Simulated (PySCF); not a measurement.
# Computed data sheet: SnH2MeEt (`C[CH2][SnH2][CH3]`)

Species: SnH2MeEt, C₃H₁₀Sn.
Geometry (PBE0-D3(BJ)/def2-SVP, Å), atoms numbered from 1 in this order:
```
atom  x, y, z in Å
Sn1    0.539    0.758    0.412
H2     0.571    0.767    2.134
H3     2.166    0.750   -0.155
C4    -0.471    2.522   -0.301
H5     0.009    3.425    0.101
H6    -1.523    2.509    0.018
H7    -0.435    2.561   -1.399
C8    -0.462   -1.037   -0.269
C9     0.265   -2.323    0.101
H10   -0.583   -0.949   -1.361
H11   -1.477   -1.019    0.160
H12   -0.273   -3.215   -0.262
H13    1.279   -2.359   -0.329
H14    0.373   -2.433    1.192
```

PBE0-D3(BJ)/def2-SVP geometry optimisation, gas phase, def2 core potentials past Kr (PySCF):

```
Rotational constants A, B, C : 9.312, 2.086, 1.811 GHz
```

**wB97X-D/def2-SVPD ground state, ΔSCF and vertical TDDFT (core frozen in the response) (PySCF)**

```
Dipole moment                                          : 0.87 D
HOMO energy                                            : -9.38 eV
LUMO energy                                            : 1.82 eV
HOMO–LUMO gap                                          : 11.20 eV
Lowest singlet excitation                              : 7.22 eV (172 nm, f = 0.026)
Strongest line among the 10 lowest singlet transitions : S9 at 8.34 eV (149 nm, f = 0.276)
Lowest triplet excitation (Tamm–Dancoff)               : 6.72 eV
Static isotropic polarisability                        : 80.9 au
Vertical ionisation energy                             : 9.55 eV
```

From KT2/pcSseg-1 (def2-TZVP on Sn) ground state and GIAO shieldings (PySCF):

```
13C chemical shifts (computed TMS as zero) by class : 14.9 (C9), 9.6 (C8), -9.4 (C4) ppm
1H chemical shifts (computed TMS as zero) by class  : 4.60 (H2/H3), 1.32 (H12/H13/H14), 1.02 (H10/H11), 0.20 (H5/H6/H7) ppm
```

Monoisotopic mass (most abundant isotopes): 165.9804 u.

The polarisability is 11.99 Å³ as a volume (1 au = 0.148185 Å³). The ΔSCF ionisation energy exceeds −ε(HOMO) by 0.17 eV with wB97X-D. No computed singlet falls in the visible range (750 to 380 nm, 1.65 to 3.26 eV); S1 lies 3.96 eV above its blue end. The largest Löwdin shares of the HOMO are 0.35 on C8, 0.21 on Sn1, 0.11 on C9 and 0.09 on C4. S1 lies 3.98 eV below the HOMO–LUMO gap; its leading configuration is HOMO→LUMO, weight 0.73. The rotational constants make it an asymmetric top with κ = (2B − A − C)/(A − C) = -0.93, nearer the prolate limit (−1).

One conformer (not necessarily the lowest) at the PBE0-D3(BJ)/def2-SVP geometry, without solvent or vibrations. Atoms past krypton carry effective core potentials; spin–orbit coupling is left out. Atoms bound to Sn lack the heavy atom's spin–orbit term in their shielding, so their NMR values are less reliable. NMR classes are plain means over equivalent atoms (diastereotopic ones count apart unless rotation or inversion swaps them), as if these changed places fast; in this geometry the members of some classes differ.

Wall time of the runs with 14 atoms in the input: KT2/pcSseg-1 Sn:def2-TZVP NMR shielding, 58 s; PBE0-D3(BJ)/def2-SVP geometry optimisation, 99 s; TDDFT wB97X-D/def2-SVPD, 3.9 min. They ran on one thread of AMD EPYC. The times give a sense of scale, and aren't a controlled comparison. The hosts were shared with other jobs, which can slow a run.
